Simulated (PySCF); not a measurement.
C₅H₉F₃Ge.
Atom-mapped SMILES: `[F:1][C:2]([F:3])([F:4])[CH2:5][CH:6]1[CH2:7][GeH2:8][CH2:9]1` (hydrogens: H10, H11 on C5; H12 on C6; H13, H14 on C7; H15, H16 on Ge8; H17, H18 on C9)

Level: PBE0/pcSseg-1 in PySCF, non-relativistic, on one gas-phase PBE0-D3(BJ)/def2-SVP geometry that isn't relaxed in the solvent. The solvent is an IEF-PCM continuum (van der Waals radii × 1.2). The model holds no explicit solvent molecules, cavitation or dispersion. Spin–orbit coupling is left out although an atom past zinc is present.

Gas phase at PBE0/pcSseg-1: HOMO -8.13 eV, LUMO 0.49 eV, dipole 2.21 D.

What does the continuum do to the energy, the frontier levels and the dipole at PBE0/pcSseg-1 in chloroform?

```
   solvent      ε  E(solvent) − E(gas) (kcal/mol)  polarisation term (kcal/mol)  distortion of the solute (kcal/mol)  HOMO (eV)  LUMO (eV)  dipole (D)
chloroform  4.711                           -1.98                         -2.14                                 0.16      -7.91       0.69        2.48
```

The polarisation term is half the interaction of the solute with the surface charges that it induces; the rest is the cost of distorting the solute's density. The sum is the electrostatic part of solvation alone.

Which radius a makes the point-dipole formula ΔE = −[(ε − 1)/(2ε + 1)]·μ²/a³ give the value in chloroform, with the gas-phase dipole?

μ = 0.870 au and |ΔE| = 0.00315 Eh give a = 2.33 Å; the farthest nucleus lies 3.75 Å from the centroid of the nuclei, so such a sphere wouldn't even hold the nuclei. The formula assumes a rigid point dipole at the centre of a sphere.

Which Hirshfeld charges (PBE0/pcSseg-1) respond most in chloroform (means over atoms taken as equivalent)?

| atoms | environment | gas (e) | solvent (e) | change |
| --- | --- | --- | --- | --- |
| H10/H11 | methylene hydrogen | +0.048 | +0.054 | +0.006 |
| F1/F3/F4 | fluorine of a CF3 group | -0.093 | -0.097 | -0.004 |
| H14/H18 | methylene hydrogen | +0.033 | +0.035 | +0.002 |
| H16 | Ge–H hydrogen | -0.070 | -0.072 | -0.002 |
| H15 | Ge–H hydrogen | -0.069 | -0.070 | -0.001 |
| C5 | chain CH2 carbon | -0.097 | -0.095 | +0.002 |

Conformer computed: `[F:1][C:2]([F:3])([F:4])[CH2:5][CH:6]1[CH2:7][GeH2:8][CH2:9]1`: F1–C2–C5–C6 -63°, C2–C5–C6–C7 68°.

Of two timed runs behind this (PBE0/pcSseg-1 NMR shielding; inputs of 18 atoms), the shorter took 85 s of wall time and the longer 88 s, on one thread of Arm Neoverse N1. The hosts were shared, so the times are rough.
